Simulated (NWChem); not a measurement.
System: CH3BO; SMILES of its parts B.[C-]#[O+]

```xyz
6

B      0.0000     0.0000    -1.3365
H      0.8349     0.8349    -1.6440
H      0.3056    -1.1406    -1.6440
H     -1.1406     0.3056    -1.6440
O      0.0000     0.0000     1.3147
C      0.0000     0.0000     0.1828
```
Atoms are numbered in this order, from 1.

Results from NWChem. Medium grid unless said otherwise, to which SCAN and Minnesota functionals are sensitive. Coordinates come from a PBE0/def2-SVP optimisation.

### Question
Estimate the computed values for r2SCAN/def2-TZVP. Quantities: highest occupied level (eV); orbital gap (eV); dipole (D).

### Answer
The highest occupied level (eV) is -8.58 and the orbital gap (eV) comes out as 6.32. The dipole (D) is 1.26.
